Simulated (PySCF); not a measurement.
PySCF input file for Si(F)(Cl)(Me)2 (C2H6ClFSi), SMILES C[Si](C)(F)Cl, PBE/def2-TZVP. The structure is a stationary point at ωB97X-D3(BJ)/def2-SVP.

```python
import numpy as np
from pyscf import gto, scf, dft, lo
from pyscf.data import radii
from pyscf.prop.polarizability import rks as pol

mol = gto.M(
    atom='''
    C     0.99659243   -0.69199521    1.56423793
    Si    0.33124355    0.04767804    0.00000000
    C     0.99659243   -0.69199523   -1.56423792
    F     0.66251498    1.64263070   -0.00000001
    Cl   -1.72732169   -0.12144151    0.00000000
    H     0.55627601   -0.19715820    2.44347897
    H     0.75479463   -1.76527970    1.61677965
    H     2.09158693   -0.57892231    1.61237390
    H     0.55627600   -0.19715822   -2.44347897
    H     0.75479462   -1.76527972   -1.61677964
    H     2.09158692   -0.57892233   -1.61237390
    ''',
    basis='def2-TZVP',
    charge=0,
    spin=0,
    symmetry=True,
    max_memory=1600,
    verbose=4,
)
mf = dft.RKS(mol, xc='pbe').density_fit(auxbasis='def2-universal-jkfit')
mf.grids.level = 3
mf.conv_tol = 1e-10
mf.max_cycle = 100
mf.kernel()
mf.analyze()

# [left out here: the lines that compute and print the populations, bond orders and multipoles]
```

Log of the run:

```
[...]
MO #143 (A" #58), energy= 2.49241870050802 occ= 0
MO #144 (A' #86), energy= 2.51584178296148 occ= 0
MO #145 (A" #59), energy= 2.54121445425413 occ= 0
MO #146 (A' #87), energy= 2.55472324693726 occ= 0
MO #147 (A' #88), energy= 2.56513025524672 occ= 0
MO #148 (A" #60), energy= 2.68456383726584 occ= 0
MO #149 (A" #61), energy= 2.70097424889157 occ= 0
MO #150 (A" #62), energy= 2.77027829333578 occ= 0
MO #151 (A' #89), energy= 2.78238575937985 occ= 0
MO #152 (A' #90), energy= 2.80899188437033 occ= 0
MO #153 (A" #63), energy= 3.00630265064058 occ= 0
MO #154 (A" #64), energy= 3.01645638086136 occ= 0
MO #155 (A' #91), energy= 3.08082305682021 occ= 0
MO #156 (A' #92), energy= 3.10833519575608 occ= 0
MO #157 (A' #93), energy= 3.12370076431285 occ= 0
MO #158 (A" #65), energy= 3.1553886619163 occ= 0
MO #159 (A" #66), energy= 3.18163569447812 occ= 0
MO #160 (A' #94), energy= 3.19890734667749 occ= 0
MO #161 (A" #67), energy= 3.23171099574555 occ= 0
MO #162 (A" #68), energy= 3.26075711722321 occ= 0
MO #163 (A' #95), energy= 3.29118649084361 occ= 0
MO #164 (A' #96), energy= 3.29930584020506 occ= 0
MO #165 (A' #97), energy= 3.31127510325677 occ= 0
MO #166 (A" #69), energy= 3.34251842613804 occ= 0
MO #167 (A' #98), energy= 3.42897449579347 occ= 0
MO #168 (A' #99), energy= 3.45523217819881 occ= 0
MO #169 (A" #70), energy= 3.49050623153346 occ= 0
MO #170 (A" #71), energy= 3.51741478740975 occ= 0
MO #171 (A' #100), energy= 3.51842905549032 occ= 0
MO #172 (A" #72), energy= 3.53279494289496 occ= 0
MO #173 (A' #101), energy= 3.65312279568217 occ= 0
MO #174 (A' #102), energy= 3.97295389046132 occ= 0
MO #175 (A" #73), energy= 4.11831329943574 occ= 0
MO #176 (A" #74), energy= 4.12192136561092 occ= 0
MO #177 (A' #103), energy= 4.12645833437741 occ= 0
MO #178 (A' #104), energy= 4.14232175654903 occ= 0
MO #179 (A' #105), energy= 4.26444653015817 occ= 0
MO #180 (A" #75), energy= 4.27359562488396 occ= 0
MO #181 (A' #106), energy= 6.1316220890648 occ= 0
MO #182 (A' #107), energy= 6.19931402552753 occ= 0
MO #183 (A" #76), energy= 6.36395223292845 occ= 0
MO #184 (A' #108), energy= 6.73787380393065 occ= 0
MO #185 (A" #77), energy= 6.73948767653498 occ= 0
MO #186 (A" #78), energy= 6.76393274885772 occ= 0
MO #187 (A' #109), energy= 6.76491117532477 occ= 0
MO #188 (A' #110), energy= 6.8072315108475 occ= 0
MO #189 (A" #79), energy= 6.82723368813166 occ= 0
MO #190 (A' #111), energy= 7.07666917903128 occ= 0
MO #191 (A' #112), energy= 8.1929110555231 occ= 0
MO #192 (A" #80), energy= 8.19347176528047 occ= 0
MO #193 (A' #113), energy= 8.42837247522573 occ= 0
MO #194 (A" #81), energy= 8.45004224788956 occ= 0
MO #195 (A' #114), energy= 8.59266661190166 occ= 0
MO #196 (A' #115), energy= 10.5722078387439 occ= 0
MO #197 (A" #82), energy= 10.5928943555054 occ= 0
MO #198 (A' #116), energy= 10.7869649732971 occ= 0
MO #199 (A' #117), energy= 11.703170299555 occ= 0
MO #200 (A' #118), energy= 21.9039325437157 occ= 0
MO #201 (A" #83), energy= 21.9158441363406 occ= 0
MO #202 (A' #119), energy= 24.7906290611657 occ= 0
MO #203 (A' #120), energy= 56.4808791303811 occ= 0
 ** Mulliken pop on meta-lowdin orthogonal AOs  **
 ** Mulliken pop  **
pop of  0 C 1s            1.99985
pop of  0 C 2s            1.08934
pop of  0 C 3s            0.00192
pop of  0 C 4s            0.00290
pop of  0 C 5s            0.00023
pop of  0 C 2px           1.15178
pop of  0 C 2py           1.15600
pop of  0 C 2pz           1.21254
pop of  0 C 3px           0.00216
pop of  0 C 3py           0.00177
pop of  0 C 3pz           0.00204
pop of  0 C 4px           0.00038
pop of  0 C 4py           0.00039
pop of  0 C 4pz           0.00047
pop of  0 C 3dxy          0.00074
pop of  0 C 3dyz          0.00091
pop of  0 C 3dz^2         0.00104
pop of  0 C 3dxz          0.00086
pop of  0 C 3dx2-y2       0.00108
pop of  0 C 4dxy          0.00008
pop of  0 C 4dyz          0.00029
pop of  0 C 4dz^2         0.00046
pop of  0 C 4dxz          0.00029
pop of  0 C 4dx2-y2       0.00038
pop of  0 C 4f-3          0.00029
pop of  0 C 4f-2          0.00004
pop of  0 C 4f-1          0.00077
pop of  0 C 4f+0          0.00009
pop of  0 C 4f+1          0.00062
pop of  0 C 4f+2          0.00005
pop of  0 C 4f+3          0.00057
pop of  1 Si 1s           1.99998
pop of  1 Si 2s           1.99958
pop of  1 Si 3s           0.93344
pop of  1 Si 4s           0.00705
pop of  1 Si 5s           0.00045
pop of  1 Si 2px          1.99978
pop of  1 Si 2py          1.99979
pop of  1 Si 2pz          1.99981
pop of  1 Si 3px          0.57091
pop of  1 Si 3py          0.47181
pop of  1 Si 3pz          0.72519
pop of  1 Si 4px          0.01347
pop of  1 Si 4py          0.01187
pop of  1 Si 4pz          0.00867
pop of  1 Si 5px          0.00075
pop of  1 Si 5py          0.00205
pop of  1 Si 5pz          0.00127
pop of  1 Si 6px          0.00007
pop of  1 Si 6py          0.00020
pop of  1 Si 6pz          0.00020
pop of  1 Si 3dxy         0.01401
pop of  1 Si 3dyz         0.01231
pop of  1 Si 3dz^2        0.00601
pop of  1 Si 3dxz         0.00867
pop of  1 Si 3dx2-y2      0.00954
pop of  1 Si 4dxy         0.00230
pop of  1 Si 4dyz         0.00284
pop of  1 Si 4dz^2        0.00376
pop of  1 Si 4dxz         0.00214
pop of  1 Si 4dx2-y2      0.00494
pop of  1 Si 4f-3         0.00103
pop of  1 Si 4f-2         0.00021
pop of  1 Si 4f-1         0.00069
pop of  1 Si 4f+0         0.00042
pop of  1 Si 4f+1         0.00078
pop of  1 Si 4f+2         0.00123
pop of  1 Si 4f+3         0.00121
pop of  2 C 1s            1.99985
pop of  2 C 2s            1.08934
pop of  2 C 3s            0.00192
pop of  2 C 4s            0.00290
pop of  2 C 5s            0.00023
pop of  2 C 2px           1.15178
pop of  2 C 2py           1.15600
pop of  2 C 2pz           1.21254
pop of  2 C 3px           0.00216
pop of  2 C 3py           0.00177
pop of  2 C 3pz           0.00204
pop of  2 C 4px           0.00038
pop of  2 C 4py           0.00039
pop of  2 C 4pz           0.00047
pop of  2 C 3dxy          0.00074
pop of  2 C 3dyz          0.00091
pop of  2 C 3dz^2         0.00104
pop of  2 C 3dxz          0.00086
pop of  2 C 3dx2-y2       0.00108
pop of  2 C 4dxy          0.00008
pop of  2 C 4dyz          0.00029
pop of  2 C 4dz^2         0.00046
pop of  2 C 4dxz          0.00029
pop of  2 C 4dx2-y2       0.00038
pop of  2 C 4f-3          0.00029
pop of  2 C 4f-2          0.00004
pop of  2 C 4f-1          0.00077
pop of  2 C 4f+0          0.00009
pop of  2 C 4f+1          0.00062
pop of  2 C 4f+2          0.00005
pop of  2 C 4f+3          0.00057
pop of  3 F 1s            1.99995
pop of  3 F 2s            1.85008
pop of  3 F 3s            0.00208
pop of  3 F 4s            0.00053
pop of  3 F 5s            0.00006
pop of  3 F 2px           1.90775
pop of  3 F 2py           1.78188
pop of  3 F 2pz           1.92535
pop of  3 F 3px           0.00218
pop of  3 F 3py           0.00067
pop of  3 F 3pz           0.00284
pop of  3 F 4px           0.00016
pop of  3 F 4py           0.00088
pop of  3 F 4pz           0.00012
pop of  3 F 3dxy          0.00201
pop of  3 F 3dyz          0.00160
pop of  3 F 3dz^2         0.00109
pop of  3 F 3dxz          0.00010
pop of  3 F 3dx2-y2       0.00296
pop of  3 F 4dxy          0.00034
pop of  3 F 4dyz          0.00025
pop of  3 F 4dz^2         0.00021
pop of  3 F 4dxz          0.00003
pop of  3 F 4dx2-y2       0.00055
pop of  3 F 4f-3          0.00008
pop of  3 F 4f-2          0.00001
pop of  3 F 4f-1          0.00006
pop of  3 F 4f+0          0.00002
pop of  3 F 4f+1          0.00001
pop of  3 F 4f+2          0.00003
pop of  3 F 4f+3          0.00007
pop of  4 Cl 1s           1.99999
pop of  4 Cl 2s           1.99963
pop of  4 Cl 3s           1.86260
pop of  4 Cl 4s           0.00148
pop of  4 Cl 5s           0.00022
pop of  4 Cl 2px          1.99987
pop of  4 Cl 2py          1.99989
pop of  4 Cl 2pz          1.99989
pop of  4 Cl 3px          1.56901
pop of  4 Cl 3py          1.90945
pop of  4 Cl 3pz          1.93048
pop of  4 Cl 4px          0.00200
pop of  4 Cl 4py          0.00099
pop of  4 Cl 4pz          0.00173
pop of  4 Cl 5px          0.00052
pop of  4 Cl 5py          0.00016
pop of  4 Cl 5pz          0.00015
pop of  4 Cl 6px          0.00009
pop of  4 Cl 6py          0.00010
pop of  4 Cl 6pz          0.00014
pop of  4 Cl 3dxy         0.00394
pop of  4 Cl 3dyz         0.00019
pop of  4 Cl 3dz^2        0.00293
pop of  4 Cl 3dxz         0.00346
pop of  4 Cl 3dx2-y2      0.00876
pop of  4 Cl 4dxy         0.00039
pop of  4 Cl 4dyz         0.00006
pop of  4 Cl 4dz^2        0.00015
pop of  4 Cl 4dxz         0.00034
pop of  4 Cl 4dx2-y2      0.00046
pop of  4 Cl 4f-3         0.00034
pop of  4 Cl 4f-2         0.00003
pop of  4 Cl 4f-1         0.00002
pop of  4 Cl 4f+0         0.00012
pop of  4 Cl 4f+1         0.00038
pop of  4 Cl 4f+2         0.00020
pop of  4 Cl 4f+3         0.00061
pop of  5 H 1s            0.84570
pop of  5 H 2s            0.00426
pop of  5 H 3s            0.00251
pop of  5 H 2px           0.00011
pop of  5 H 2py           0.00013
pop of  5 H 2pz           0.00040
pop of  6 H 1s            0.84956
pop of  6 H 2s            0.00353
pop of  6 H 3s            0.00240
pop of  6 H 2px           0.00007
pop of  6 H 2py           0.00053
pop of  6 H 2pz           0.00011
pop of  7 H 1s            0.85219
pop of  7 H 2s            0.00356
pop of  7 H 3s            0.00237
pop of  7 H 2px           0.00054
pop of  7 H 2py           0.00005
pop of  7 H 2pz           0.00011
pop of  8 H 1s            0.84570
pop of  8 H 2s            0.00426
pop of  8 H 3s            0.00251
pop of  8 H 2px           0.00011
pop of  8 H 2py           0.00013
pop of  8 H 2pz           0.00040
pop of  9 H 1s            0.84956
pop of  9 H 2s            0.00353
pop of  9 H 3s            0.00240
pop of  9 H 2px           0.00007
pop of  9 H 2py           0.00053
pop of  9 H 2pz           0.00011
pop of  10 H 1s           0.85219
pop of  10 H 2s           0.00356
pop of  10 H 3s           0.00237
pop of  10 H 2px          0.00054
pop of  10 H 2py          0.00005
pop of  10 H 2pz          0.00011
 [note: PySCF takes these on meta-Lowdin orbitals]
 ** Mulliken atomic charges  **
charge of    0C =     -0.63031
charge of    1Si =      1.18157
charge of    2C =     -0.63031
charge of    3F =     -0.48392
charge of    4Cl =     -0.30080
charge of    5H =      0.14689
charge of    6H =      0.14381
charge of    7H =      0.14119
charge of    8H =      0.14689
charge of    9H =      0.14381
charge of   10H =      0.14119
Dipole moment(X, Y, Z, Debye):  1.60659, -1.78630, -0.00000
Mulliken charges [-0.463   0.6096 -0.463  -0.2882 -0.2426  0.1484  0.1387  0.1364  0.1484
  0.1387  0.1364] spin [0. 0. 0. 0. 0. 0. 0. 0. 0. 0. 0.]
lowdin charges [-0.4406 -0.2174 -0.4406  0.0181  0.2412  0.1415  0.1398  0.1384  0.1415
  0.1398  0.1384] spin [0. 0. 0. 0. 0. 0. 0. 0. 0. 0. 0.]
meta_lowdin charges [-0.6303  1.1816 -0.6303 -0.4839 -0.3008  0.1469  0.1438  0.1412  0.1469
  0.1438  0.1412] spin [0. 0. 0. 0. 0. 0. 0. 0. 0. 0. 0.]
IAO charges [-0.7689  1.3432 -0.7689 -0.5182 -0.3223  0.1761  0.1721  0.1694  0.1761
  0.1721  0.1694] spin [0. 0. 0. 0. 0. 0. 0. 0. 0. 0. 0.]
bond order C1-Si2: Mayer 1.013, Wiberg (Lowdin) 1.217
bond order Si2-C3: Mayer 1.013, Wiberg (Lowdin) 1.217
bond order Si2-F4: Mayer 1.140, Wiberg (Lowdin) 1.683
bond order Si2-Cl5: Mayer 1.162, Wiberg (Lowdin) 1.784
bond order C1-H6: Mayer 0.943, Wiberg (Lowdin) 0.891
bond order C1-H7: Mayer 0.934, Wiberg (Lowdin) 0.891
bond order C1-H8: Mayer 0.936, Wiberg (Lowdin) 0.890
bond order C3-H9: Mayer 0.943, Wiberg (Lowdin) 0.891
bond order C3-H10: Mayer 0.934, Wiberg (Lowdin) 0.891
bond order C3-H11: Mayer 0.936, Wiberg (Lowdin) 0.890
dipole / D [ 1.6066 -1.7863 -0.    ] traceless quadrupole (Buckingham) / D A [[-0.4156 -2.3419  0.    ]
 [-2.3419 -3.0265  0.    ]
 [ 0.      0.      3.4421]]
ESP charges [-0.7089  0.7946 -0.7089 -0.2947 -0.2196  0.1859  0.1805  0.2024  0.1859
  0.1805  0.2024]
Isotropic polarizability 61.0612933419
Polarizability anisotropy 12.5469737385
 [note: both in bohr^3. This anisotropy is taken from the diagonal elements alone (67.22, 53.08, 62.88); it leaves out the xy element (-1.73), so the rotation-invariant anisotropy is somewhat larger]
```

Self-consistency was reached.

Cost: about 70 core-seconds (a rough figure).
